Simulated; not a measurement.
Reactions of CH6BrNOSi (`NC[SiH](O)Br`).

Computed with an electronic-structure code on PBE0-D4/def2-TZVP structures; ΔE is electronic, products minus reactants. CCSD(T)/CBS adds triple-zeta CCSD(T) − MP2 to the extrapolated MP2 energy (def2 sets, frozen cores). This one scheme is used for every species, atoms too. No spin–orbit coupling; open shells (•) take unrestricted orbitals. Spin–orbit coupling would lower the free atoms: a little for C, O, Si; clearly for Br. For Br outer-core shells are correlated without core-valence functions, so the limit isn't a true one: a few kJ/mol of doubt a bond, and 10 to 20 or more in all where bonds break to atoms. Scalar relativity is left out up to krypton. One conformer a species, not always the lowest.

**Question.** Order these by ΔE at CCSD(T)/CBS, lowest first. (Estimate.)
A. `NC[SiH](O)Br` + H₂ → `C[SiH](O)Br` + NH₃
B. `NC[SiH](O)Br` + NH₃ → `NC[SiH](N)O` + HBr
C. `NC[SiH](O)Br` + H₂O → `NC[SiH](O)O` + HBr
D. `NC[SiH](O)Br` → `[CH2]` (triplet) + `N[SiH](O)Br`
E. `NC[SiH](O)Br` + NH₃ → `N[SiH](O)Br` + CH₃NH₂
F. `NC[SiH](O)Br` → Br• + C• + 6 H• + N• + O• + Si•
G. `NC[SiH](O)Br` + H₂ → `NC[SiH2]O` + HBr
H. `NC[SiH](O)Br` → CH₃NH₂ + `O[Si]Br`

**Answer.** A (-116.7 kJ/mol), E (-69.9 kJ/mol), C (-0.7 kJ/mol), B (+41.9 kJ/mol), G (+91.2 kJ/mol), H (+131.0 kJ/mol), D (+321.4 kJ/mol), F (+3929.6 kJ/mol).

Largest T1 diagnostic: 0.012, for Si•.

Wall times of runs on species here (2 to 13 atoms): PBE0-D4/def2-TZVP relaxation (13 runs), 0.15 to 75 s each on 2 to 4 threads, plus one NVIDIA H100 GPU for one of the runs; PBE0-D4/def2-TZVP vibrational analysis (10 runs), 0.15 s to 2.8 min each on 2 to 4 threads. They ran on various AMD EPYC, Arm Neoverse and Intel Xeon processors (where recorded). Some hosts and some GPUs were shared, and the program was a development build.
